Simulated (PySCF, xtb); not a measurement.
B(F)(Cl)2(NH3) (BCl2FH3N), SMILES ClB(F)Cl.N (of its parts, which are bonded in the computed structure), neutral, multiplicity 1.

Harmonic wavenumbers (cm⁻¹) from GFN2-xTB in xtb 6.7.1 at its own minimum, in rising order: 72, 187, 208, 272, 300, 333, 469, 556, 596, 761, 816, 1065, 1257, 1446, 1449, 3350, 3360, 3374.

### Question
What does B3LYP-D3(BJ)/def2-SVP in PySCF give at its own minimum? (An estimate is asked for; the answer gives what the named calculation found.)

### Answer
149, 213, 237, 307, 347, 377, 514, 691, 733, 861, 975, 1198, 1320, 1592, 1602, 3431, 3547, 3564. Paired by order, the mean absolute difference is 99 cm⁻¹ and the zero-point energies are 28.4 and 31.0 kcal/mol.
